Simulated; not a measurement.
An input meant for InCl2(CN) (InCNCl2) (charge 0, singlet; with a point charge).

```yaml
crystal:
  periodic: [false, false, false]
  atoms:
    - {symbol: In, position_ang: [0.298501, 0.518153, 0.004714]}
    - {symbol: Cl, position_ang: [2.613162, 0.549147, 0.056595]}
    - {symbol: Cl, position_ang: [-0.828891, 2.540452, -0.017159]}
    - {symbol: C, position_ang: [-0.752133, -1.300927, -0.018889]}
    - {symbol: N, position_ang: [-1.330649, -2.306824, -0.025262]}
basis:
  gaussian: {orbitals: x2c-TZVPPall, point_charges: [{charge: 0.50, position_ang: [6.565, 0.902, -0.385]}]}
magnetization: {spin_polarized: true, initial_magnetization: 4}
hamiltonian: {xc: {name: wB97X-V}, pseudopotentials: {relativity: scalar}}
scf: {lower_state_search: off}
```

```sh
$ dft run in.yaml --threads 4 --pin off --events-out ev --progress --plain --max-ram 3916MiB
```

Output, abridged:

```
Functional definition: wB97X-V
1584 factors; their error is unknown
230 factors; integrals over basis functions are off by at most 2.1e-5 eV
mean field evaluation 1: about -187643.0630 eV, gradient 4.9e1 eV
mean field evaluation 2: about -187413.9709 eV, gradient 1.7e2 eV
mean field evaluation 4: about -187657.1851 eV, gradient 2.4e1 eV
mean field evaluation 8: about -187662.7386 eV, gradient 2.0e0 eV
mean field evaluation 16: about -187663.1850 eV, gradient 5.7e-2 eV
mean field evaluation 32: about -187663.1854 eV, gradient 1.1e-3 eV
mean field -187663.18542330 eV, -6896.4948616306 hartree, gradient 2.7e-6 eV, S^2 6.010864; 0 other end points of the search recorded, 0 dependent functions left out
reference -187663.18542322 eV, -6896.4948616275 hartree; 50, 46 occupied and 156, 160 virtual orbitals, 1584 factors
Total energy: -187663.18542322 eV, -6896.4948616275 hartree
Relativity: scalar
Checks for a lower state left out: stability, starts, cluster_reference, orbital_swaps, neighbouring_geometries, increment
```

In this input the spin is set far too high (4 unpaired electrons typed, 0 in the singlet as meant). Self-consistency was reached. The result belongs to that input, not to the species as meant.

DK, ANO-RCC and x2c sets are all-electron and run with scalar relativity unless a key says otherwise.

Run time: the calculation behind this (5 atoms in its input) took 21 s on 4 threads of Arm Neoverse V2. The host was shared, so the time is rough. The program was a development build.
